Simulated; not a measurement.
Results of a calculation; reference values are marked as such.
Problem. Coulomb parameter of the 3d shell of the copper ion Cu3+ in the model configuration [Ar] 3d7 4s1, as a second difference U = [E(n + 0.25) + E(n - 0.25) - 2 E(n)] / (0.25)^2 with all orbitals relaxed. "Bare": the charge of the atom changes with n. "Screened": the 4s shell takes up the change at fixed total charge, which measures U(3d,3d) + U(4s,4s) - 2 U(3d,4s). Level of theory: scalar-relativistic Kohn-Sham, LDA (Slater exchange, Perdew-Wang correlation), spin-unpolarised, spherical densities, finite nucleus; Fermi nuclear charge, rms radius 3.8823 fm (a radial shooting solver on a logarithmic mesh with Libxc functionals). Estimate both.

Solution. U(bare) = 21.928 eV, U(screened by 4s) = 5.714 eV, against the Slater integral F0(3d,3d) = 30.732 eV with frozen orbitals.

Run times: 5 timed runs behind this took 0.1 s of wall time each, on one thread (processor not recorded).
